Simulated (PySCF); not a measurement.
Isomers of C7H13NSi. Computed with PBE0-D3(BJ)/def2-SVP geometry optimisation, gas phase (PySCF). One conformer each; no zero-point energy, no entropy. No frequencies were run at this level. Point groups hold within 0.08 Å.

Question: Rank from lowest to highest electronic energy at this level (kcal/mol).
A. `[CH:1]#[C:2][C@@H:3]1[CH2:4][Si@H:5]([NH2:6])[CH2:7][C@@H:8]1[CH3:9]` with C4–Si5–N6–H 61° and -164°, C2–C3–C4–Si5 -163°, C3–C4–Si5–N6 125°, C4–Si5–C7–C8 18°, Si5–C7–C8–C9 83°
B. `[CH2:1]=[C:2]([CH3:3])/[CH:4]=[N:5]\[SiH2:6][C:7](=[CH2:8])[CH3:9]` with C1–C2–C4–N5 -38°, C4–N5–Si6–C7 98°, N5–Si6–C7–C8 -1°
C. `[CH:1]#[C:2][C@@H:3]1[CH2:4][Si@@H:5]([NH2:6])[CH2:7][C@@H:8]1[CH3:9]` with C4–Si5–N6–H 163° and -64°, C2–C3–C4–Si5 -165°, C3–C4–Si5–N6 -102°, C4–Si5–C7–C8 15°, Si5–C7–C8–C9 84°
D. `[CH:1]#[C:2][C@@H:3]1[CH2:4][Si@@H:5]([NH2:6])[CH2:7][C@H:8]1[CH3:9]` with C4–Si5–N6–H -67° and 159°, C2–C3–C4–Si5 -166°, C3–C4–Si5–N6 -96°, C4–Si5–C7–C8 9°, Si5–C7–C8–C9 -160°
E. `[CH3:1][C:2]#[C:3][C@H:4]1[CH2:5][CH2:6][N:7]([SiH3:8])[CH2:9]1` with C3–C4–C5–C6 105°, C4–C5–C6–N7 36°, C5–C6–N7–Si8 155°, C6–N7–C9–C4 32°
F. `[CH3:1][CH2:2][c:3]1[cH:4][c:5]([CH3:6])[n:7]([SiH3:8])[cH:9]1` with C1–C2–C3–C4 -68°
G. `[CH3:1][C:2]#[C:3][Si:4]1([N:5]([CH3:6])[CH3:7])[CH2:8][CH2:9]1` with C3–Si4–N5–C6 -81°
H. `[CH2:1]=[C:2]([SiH2:3]/[N:4]=[CH:5]/[CH3:6])[CH:7]1[CH2:8][CH2:9]1` with C1–C2–Si3–N4 2°, C2–Si3–N4–C5 -127°, C1–C2–C7–C8 152°

Answer: F (0.0), D (28.5), A (29.1), C (29.4), B (43.5), H (44.9), E (48.2), G (58.7).

As drawn, the lowest has an aromatic ring, which the highest lacks; the highest has a three-membered ring, a C≡C bond and an Si–C bond, which the lowest lacks. Neighbours under 2.5 kcal/mol apart (C#C[C@@H]1C[Si@@H](N)C[C@H]1C and C#C[C@@H]1C[Si@H](N)C[C@@H]1C; C#C[C@@H]1C[Si@H](N)C[C@@H]1C and C#C[C@@H]1C[Si@@H](N)C[C@@H]1C; C=C(C)/C=N\[SiH2]C(=C)C and C=C([SiH2]/N=C/C)C1CC1) can change places with a better method, another conformer or zero-point energy. C#C[C@@H]1C[Si@@H](N)C[C@H]1C and C#C[C@@H]1C[Si@H](N)C[C@@H]1C are stereoisomers, 0.6 kcal/mol apart in the conformers taken.

| SMILES | E (Eh) | E rel (kcal/mol) | dipole (D) | point group | A, B, C (MHz) |
| --- | --- | --- | --- | --- | --- |
| CCc1cc(C)n([SiH3])c1 | -618.00547 | 0.0 | 1.25 | C1 | 2665, 800.2, 652.6 |
| C#C[C@@H]1C[Si@@H](N)C[C@H]1C | -617.95998 | 28.5 | 1.71 | C1 | 2263, 940.1, 737.7 |
| C#C[C@@H]1C[Si@H](N)C[C@@H]1C | -617.95904 | 29.1 | 1.74 | C1 | 2463, 926.1, 839.8 |
| C#C[C@@H]1C[Si@@H](N)C[C@@H]1C | -617.95855 | 29.4 | 1.69 | C1 | 2435, 935.4, 777.3 |
| C=C(C)/C=N\[SiH2]C(=C)C | -617.93609 | 43.5 | 2.10 | C1 | 2736, 704.2, 668.2 |
| C=C([SiH2]/N=C/C)C1CC1 | -617.93384 | 44.9 | 1.33 | C1 | 3647, 611.1, 558.2 |
| CC#C[C@H]1CCN([SiH3])C1 | -617.92868 | 48.2 | 1.17 | C1 | 3467, 581.2, 545.4 |
| CC#C[Si]1(N(C)C)CC1 | -617.91186 | 58.7 | 1.66 | near Cs | 1659, 864.0, 679.8 |

Question: How do the relative energies change in single points at PBE0/pcSseg-1 (no added dispersion term) on the same geometries?

Answer: 
```
                        SMILES  PBE0-D3(BJ)/def2-SVP (kcal/mol)  PBE0/pcSseg-1 (kcal/mol)  shift
          CCc1cc(C)n([SiH3])c1                              0.0                       0.0    0.0
 C#C[C@@H]1C[Si@@H](N)C[C@H]1C                             28.5                      24.8   -3.7
 C#C[C@@H]1C[Si@H](N)C[C@@H]1C                             29.1                      26.2   -2.9
C#C[C@@H]1C[Si@@H](N)C[C@@H]1C                             29.4                      26.1   -3.3
       C=C(C)/C=N\[SiH2]C(=C)C                             43.5                      39.8   -3.7
        C=C([SiH2]/N=C/C)C1CC1                             44.9                      41.8   -3.1
       CC#C[C@H]1CCN([SiH3])C1                             48.2                      45.8   -2.4
           CC#C[Si]1(N(C)C)CC1                             58.7                      53.6   -5.1
```

Each column counts from its own lowest isomer. The lowest isomer stays, but the order above it changes; the largest shift is 5.1 kcal/mol.

Wall-clock times with 22 atoms in the input: PBE0/pcSseg-1 NMR shielding (8 runs), 46 to 99 s each; PBE0-D3(BJ)/def2-SVP geometry optimisation (8 runs), 2.8 to 6.8 min each. They ran on one thread of various Arm Neoverse and Intel Xeon processors. This isn't a like-for-like benchmark. The hosts were shared, so the times are rough.
